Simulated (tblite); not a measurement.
Start geometry of `COC(=O)C1=PC(C)=CO1` from a force field or distance geometry (Å):
```
atom  x, y, z in Å
C1     3.8280   -0.1504   -0.7561
O2     2.3909   -0.1299   -0.6276
C3     1.7957    0.0886    0.6162
O4     2.4134    0.3053    1.6647
C5     0.3249    0.0820    0.6450
O6    -0.4100    0.2664    1.6420
C7    -1.6765    0.2479    1.5829
C8    -2.2398    0.0141    0.3705
C9    -3.6982   -0.0652    0.0588
P10   -0.7934   -0.1743   -0.6667
H11    4.1127   -1.2174   -0.6119
H12    4.2960    0.5208   -0.0187
H13    4.1250    0.0965   -1.7905
H14   -2.3125    0.4072    2.4797
H15   -4.0082    0.9267   -0.3584
H16   -4.2191   -0.2904    1.0308
H17   -3.9359   -0.9159   -0.6210
```

What comes out of this run: tblite, GFN2-xTB geometry optimisation, gas phase?

```
atom  x, y, z in Å
C1     3.5749   -0.1779   -0.7847
O2     2.1745   -0.1294   -0.5611
C3     1.7697    0.0973    0.7067
O4     2.5116    0.2723    1.6388
C5     0.3129    0.0962    0.7251
O6    -0.3457    0.3083    1.8768
C7    -1.6588    0.2560    1.6824
C8    -2.0753    0.0069    0.4089
C9    -3.5032   -0.0807   -0.0161
P10   -0.6706   -0.1810   -0.6657
H11    3.9453   -1.1908   -0.6103
H12    4.0863    0.5108   -0.1089
H13    3.7363    0.1066   -1.8221
H14   -2.2670    0.4125    2.5571
H15   -3.8103    0.8464   -0.4996
H16   -4.1490   -0.2514    0.8424
H17   -3.6385   -0.8901   -0.7302
```

The energy falls by 28.8 kcal/mol over 48 L-BFGS steps, the largest force on an atom goes from 7.33 to 0.007 eV/Å, and the atoms move by 0.210 Å rms after alignment. The bond that changes most is C5–O6 (substituted aromatic carbon to furan-type oxygen), which lengthens by 0.091 Å. Bonds longer at the end by more than 0.005 Å: 3 of 17; shorter: 13. Among the angles that change most is C5–O6–C7, from 123.2° to 110.7°. Rotational constants go from 3248, 638.8, 537.7 to 2968, 707.8, 575.6 MHz. The orientation of the end geometry is arbitrary; only internal coordinates are fixed.

The run took 1.2 s wall on an AMD EPYC with one thread, no GPU, shared host with 64 logical CPUs at a one-minute load of 61.

Its GFN2-xTB frequencies are all real (lowest 22 cm⁻¹). The numbers are those of one conformer. 3 starts were optimised and ended at 0.00, 0.24 and 0.34 kcal/mol (GFN2-xTB); the lowest of these is shown.

All values are computed, not measured.
